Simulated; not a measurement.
Results of a calculation; reference values are marked as such.
The dubnium ion Db+, configuration [Rn] 5f14 6d2 7s2.

Level of theory: scalar-relativistic Kohn-Sham, PBE, spin-polarised, spherical densities, finite nucleus; open shells are filled with parallel spins first (spin-orbit coupling, left out, can overturn this in heavy ions); Fermi nuclear charge, rms radius 5.96 fm (estimated from 0.836 A^(1/3) + 0.57 fm) (a radial shooting solver on a logarithmic mesh with Libxc functionals).

Energy parts (hartree):
total: -39448.0030
kinetic: 49649.9629
electron-nucleus: -102812.6612
Hartree: 14317.7595
exchange-correlation: -603.0642

Orbitals (lengths in bohr, moments of r in powers of bohr):
1s down: occ. 1; eigenvalue (hartree) -5940.064; <r^2> 0.0001756
1s up: occ. 1; eigenvalue (hartree) -5940.064; <r^2> 0.0001756
2s up: occ. 1; eigenvalue (hartree) -1172.594; <r^2> 0.002575
2s down: occ. 1; eigenvalue (hartree) -1172.593; <r^2> 0.002575
2p up: occ. 3; eigenvalue (hartree) -919.1588; <r^2> 0.002515
2p down: occ. 3; eigenvalue (hartree) -919.1576; <r^2> 0.002515
3s up: occ. 1; eigenvalue (hartree) -308.4422; <r^2> 0.01660
3s down: occ. 1; eigenvalue (hartree) -308.4419; <r^2> 0.01660
3p up: occ. 3; eigenvalue (hartree) -240.0751; <r^2> 0.01901
3p down: occ. 3; eigenvalue (hartree) -240.0749; <r^2> 0.01901
3d up: occ. 5; eigenvalue (hartree) -192.6477; <r^2> 0.01607
3d down: occ. 5; eigenvalue (hartree) -192.6469; <r^2> 0.01607
4s up: occ. 1; eigenvalue (hartree) -84.80463; <r^2> 0.07467
4s down: occ. 1; eigenvalue (hartree) -84.80365; <r^2> 0.07467
4p up: occ. 3; eigenvalue (hartree) -62.60882; <r^2> 0.09123
4p down: occ. 3; eigenvalue (hartree) -62.60794; <r^2> 0.09123
4d up: occ. 5; eigenvalue (hartree) -44.53149; <r^2> 0.09841
4d down: occ. 5; eigenvalue (hartree) -44.53042; <r^2> 0.09841
4f up: occ. 7; eigenvalue (hartree) -26.85483; <r^2> 0.09104
4f down: occ. 7; eigenvalue (hartree) -26.85386; <r^2> 0.09104
5s up: occ. 1; eigenvalue (hartree) -20.56062; <r^2> 0.2971
5s down: occ. 1; eigenvalue (hartree) -20.55820; <r^2> 0.2971
5p up: occ. 3; eigenvalue (hartree) -13.33247; <r^2> 0.3899
5p down: occ. 3; eigenvalue (hartree) -13.33054; <r^2> 0.3899
5d up: occ. 5; eigenvalue (hartree) -6.98283; <r^2> 0.5165
5d down: occ. 5; eigenvalue (hartree) -6.98101; <r^2> 0.5162
6s up: occ. 1; eigenvalue (hartree) -3.40772; <r^2> 1.379
6s down: occ. 1; eigenvalue (hartree) -3.39293; <r^2> 1.370
6p up: occ. 3; eigenvalue (hartree) -1.68785; <r^2> 2.240
6p down: occ. 3; eigenvalue (hartree) -1.65705; <r^2> 2.216
5f up: occ. 7; eigenvalue (hartree) -1.18832; <r^2> 0.9680
5f down: occ. 7; eigenvalue (hartree) -1.18056; <r^2> 0.9560
7s up: occ. 1; eigenvalue (hartree) -0.50768; <r^2> 9.279
7s down: occ. 1; eigenvalue (hartree) -0.46888; <r^2> 9.673
6d up: occ. 2; eigenvalue (hartree) -0.40977; <r^2> 6.037
6d down: occ. 0; eigenvalue (hartree) -0.36620; <r^2> 6.277

The highest occupied level is 6d up at -11.150 eV. The spin density at the nucleus is -6.58 e/bohr^3 (1s 0.02, 2s -2.17, 3s 0.89, 4s 1.18, 5s 0.79, 6s -49.14, 7s 41.86). The electron density at the nucleus is 2.137e+07 e/bohr^3 (large components only).

The calculation behind this took 0.36 s (wall time) on one thread (processor not recorded).
